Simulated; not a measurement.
Values are calculated unless marked as measured or tabulated.
All-electron atom: Lv I in [Rn] 5f14 6d10 7s2 7p4 (a chosen configuration; the ground configuration is not known). Code: a radial shooting solver on a logarithmic mesh with Libxc functionals. Model: scalar-relativistic Kohn-Sham, BLYP, spin-polarised, spherical densities, finite nucleus; open shells are filled with parallel spins first (spin-orbit coupling, left out, can overturn this in heavy ions); Fermi nuclear charge, rms radius 6.12 fm (estimated from 0.836 A^(1/3) + 0.57 fm).

Local quantities along the radius. ELF = 1/(1 + alpha^2) is the electron localisation function; alpha = (tau - tau_W)/tau_unif compares the Pauli kinetic energy density with that of the uniform gas (summed over spins). tau is taken from the large components.

| r (bohr) | ELF | alpha |
|---|---|---|
| 0.0009642 | 1.000 | 0.01681 |
| 0.001328 | 0.999 | 0.02348 |
| 0.001829 | 0.999 | 0.03486 |
| 0.002518 | 0.997 | 0.05596 |
| 0.003468 | 0.990 | 0.09923 |
| 0.004776 | 0.962 | 0.1980 |
| 0.006577 | 0.838 | 0.4399 |
| 0.009057 | 0.521 | 0.9596 |
| 0.01247 | 0.333 | 1.417 |
| 0.01718 | 0.479 | 1.042 |
| 0.02365 | 0.722 | 0.6198 |
| 0.03257 | 0.721 | 0.6214 |
| 0.04486 | 0.427 | 1.159 |
| 0.06178 | 0.422 | 1.171 |
| 0.08508 | 0.688 | 0.6742 |
| 0.1172 | 0.490 | 1.021 |
| 0.1613 | 0.422 | 1.171 |
| 0.2222 | 0.700 | 0.6553 |
| 0.306 | 0.375 | 1.292 |
| 0.4214 | 0.515 | 0.9700 |
| 0.5803 | 0.603 | 0.8112 |
| 0.7991 | 0.433 | 1.144 |
| 1.101 | 0.556 | 0.8932 |
| 1.516 | 0.508 | 0.9835 |
| 2.087 | 0.453 | 1.099 |
| 2.874 | 0.520 | 0.9607 |
| 3.958 | 0.499 | 1.002 |
| 5.451 | 0.220 | 1.882 |
| 7.507 | 0.020 | 7.069 |
| 10.34 | 0.000 | 55.43 |

On this mesh the ELF has minima near r = 0.012, 0.053, 0.14, 0.36, 0.80, 2.1 bohr, which separate the shells, and maxima near 0.028 (0.76), 0.085 (0.69), 0.22 (0.70), 0.49 (0.65), 1.3 (0.56), 3.4 (0.54).

Time and hardware: the run behind this took 0.43 s on one thread (processor not recorded).
